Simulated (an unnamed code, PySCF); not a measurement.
Torsional profile of oxalic acid, SMILES O=C(O)C(=O)O. Scanned: dihedral O3–C2–O1–H7; all other coordinates were relaxed at B3LYP-D3(BJ)/def2-SVP. Points at φ and −φ are mirror images.

Atom numbering (GFN2-xTB optimised geometry, Å):
```
8

O     -1.0107     0.8484    -1.1535
C     -0.7307     0.2481    -0.0078
O     -1.5016     0.1011     0.8968
C      0.7328    -0.2419     0.0106
O      1.0053    -0.8650     1.1459
O      1.5100    -0.0760    -0.8854
H     -1.9310     1.1610    -1.1720
H      1.9262    -1.1756     1.1654
```

- MP2/cc-pVTZ = MP2 on RHF/cc-pVTZ, frozen core // B3LYP-D3(BJ)/def2-SVP (unnamed code)
- CCSD/cc-pVTZ = CCSD on RHF/cc-pVTZ, frozen core // B3LYP-D3(BJ)/def2-SVP in the unnamed code
- RKS-LDA (SVWN5)/6-31G* = PySCF with restricted LDA (SVWN5)/6-31G*, spherical d // B3LYP-D3(BJ)/def2-SVP

Energies in kJ/mol, each method relative to its own lowest point.

| φ / ° | MP2/cc-pVTZ | CCSD/cc-pVTZ | RKS-LDA (SVWN5)/6-31G* |
|---|---|---|---|
| -150 | 12.6 | 11.5 | 15.3 |
| -120 | 40.0 | 36.5 | 49.7 |
| -90 | 55.9 | 51.2 | 69.8 |
| -60 | 44.1 | 40.9 | 54.9 |
| -30 | 19.0 | 17.6 | 25.9 |
| 0 | 6.6 | 5.9 | 12.0 |
| 30 | 19.0 | 17.6 | 25.9 |
| 60 | 44.1 | 40.9 | 54.9 |
| 90 | 55.9 | 51.2 | 69.8 |
| 120 | 40.0 | 36.5 | 49.7 |
| 150 | 12.6 | 11.5 | 15.3 |
| 180 | 0.0 | 0.0 | 0.0 |
